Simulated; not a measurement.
Species: Cf LXXX. Configuration: [Ar] 3d1 (the NIST ground configuration).

Method: Dirac Kohn-Sham, PBE, spin-unpolarised, spherical densities, finite nucleus; open shells fill j = l - 1/2 first; Fermi nuclear charge, rms radius 5.84 fm (estimated from 0.836 A^(1/3) + 0.57 fm); computed with a radial shooting solver on a logarithmic mesh with Libxc functionals.

Energy parts (Ry):
total: -50513.6343
kinetic: 67605.6534
electron-nucleus: -122259.1257
Hartree: 4691.7095
exchange-correlation: -551.8715

Orbitals (lengths in bohr, moments of r in powers of bohr; <r^-3> diverges for s and p1/2; r(max) is where P^2 peaks; r(90%) holds 90 % of the orbital's charge):
| orbital | occ. | eigenvalue (Ry) | r(max) | <r^-3> | r(90%) | <r> |
|---|---|---|---|---|---|---|
| 1s1/2 | 2 | -10450.22 | 0.007213 | - | 0.0231 | 0.01240 |
| 2s1/2 | 2 | -2406.728 | 0.04384 | - | 0.0808 | 0.05082 |
| 2p1/2 | 2 | -2350.271 | 0.03065 | - | 0.0695 | 0.04072 |
| 2p3/2 | 4 | -1957.929 | 0.04028 | 45360 | 0.0837 | 0.05155 |
| 3s1/2 | 2 | -938.0369 | 0.1208 | - | 0.187 | 0.1270 |
| 3p1/2 | 2 | -916.0037 | 0.1108 | - | 0.178 | 0.1180 |
| 3p3/2 | 4 | -811.8282 | 0.1280 | 13340 | 0.201 | 0.1348 |
| 3d3/2 | 1 | -783.1446 | 0.09664 | 2441 | 0.176 | 0.1145 |
| 3d5/2 | 0 | -761.5117 | 0.1011 | 1810 | 0.182 | 0.1194 |

The highest occupied level is 3d3/2 at -10655.2 eV. Summed over all electrons, <r^2> = 0.1934 bohr^2, which gives a Langevin (diamagnetic) susceptibility term of -0.153 x 10^-6 cm^3/mol. The electron density at the nucleus is 1.02e+07 e/bohr^3. The density falls to 0.001 e/bohr^3 at r = 0.44 bohr. For comparison, the ionisation energy in NIST's Atomic Spectra Database is 10740 eV (theoretical). In exact Kohn-Sham theory the highest level is minus the ionisation energy, but local and semilocal functionals leave it too shallow, through self-interaction and a potential that decays too fast; potentials with the right tail come closer.

Beside tabulated values, note that spin-unpolarised runs miss the spin-polarisation part of the exchange energy of open shells.

Cost: the run behind this took 0.06 s of wall time on one thread (processor not recorded).
